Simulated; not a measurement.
Coulomb parameter of the 5f shell of the mendelevium ion Md+ in the model configuration [Rn] 5f12 6d1 7s1, as a second difference U = [E(n + 0.25) + E(n - 0.25) - 2 E(n)] / (0.25)^2 with all orbitals relaxed. "Bare": the charge of the atom changes with n. "Screened": the 6d shell takes up the change at fixed total charge, which measures U(5f,5f) + U(6d,6d) - 2 U(5f,6d). Method: Dirac Kohn-Sham, PBE, spin-unpolarised, spherical densities, finite nucleus; open shells are shared between the two j in proportion to 2j + 1; Fermi nuclear charge, rms radius 5.89 fm (estimated from 0.836 A^(1/3) + 0.57 fm); computed with a radial shooting solver on a logarithmic mesh with Libxc functionals. Estimate both.

Answer. U(bare) = 13.310 eV, U(screened by 6d) = 3.443 eV, against the Slater integral F0(5f,5f) = 23.360 eV with frozen orbitals.

Cost: 5 timed runs behind this took 0.29 to 0.31 s of wall time each (median 0.29 s), on one thread (processor not recorded).
